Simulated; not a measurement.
All-electron atom: Rf2+ in [Rn] 5f14 7s2.

Method: scalar-relativistic Kohn-Sham, PBE, spin-unpolarised, spherical densities, point nucleus; computed with a radial shooting solver on a logarithmic mesh with Libxc functionals.

Energy parts (hartree):
total: -38524.0821
kinetic: 48610.7002
electron-nucleus: -100507.1530
Hartree: 13965.2617
exchange-correlation: -592.8910

Orbitals (lengths in bohr, moments of r in powers of bohr; <r^-3> diverges for s and p1/2; r(max) is where P^2 peaks):
orbital  occ.  eigenvalue (hartree)      <r>  <r^-3>    r(max)
1s          2             -5818.730  0.01119       -  0.006308
2s          2             -1143.972  0.04696       -   0.03932
2p          6             -897.6857  0.04577   81830   0.03521
3s          2             -300.1946   0.1218       -    0.1126
3p          6             -233.7619   0.1295   20860    0.1191
3d         10             -187.6869   0.1187    2028   0.09804
4s          2             -82.31691   0.2609       -    0.2497
4p          6             -60.78594   0.2876    5845    0.2740
4d         10             -43.22298   0.2969   529.7    0.2764
4f         14             -25.92823   0.2851   123.3    0.2350
5s          2             -20.02602   0.5242       -    0.5041
5p          6             -13.05131   0.5999    1560    0.5696
5d         10              -6.91733   0.6883   120.3    0.6318
5f         14              -1.33197   0.9360   16.40    0.7416
6s          2              -3.54651    1.136       -     1.043
6p          6              -1.90547    1.441   246.2     1.278
7s          2              -0.74808    2.823       -     2.534

The highest occupied level is 7s at -20.356 eV. For comparison, the ionisation energy in NIST's Atomic Spectra Database is 23.84 eV (theoretical). In exact Kohn-Sham theory the highest level is minus the ionisation energy, but local and semilocal functionals leave it too shallow, through self-interaction and a potential that decays too fast; potentials with the right tail come closer. The density falls to 0.001 e/bohr^3 at r = 4.24 bohr. Summed over all electrons, <r^2> = 61.15 bohr^2, which gives a Langevin (diamagnetic) susceptibility term of -48.4 x 10^-6 cm^3/mol.

Beside tabulated values, note that scalar-relativistic runs lack spin-orbit coupling.

The run behind this took 0.22 s (wall time) on one thread (processor not recorded).
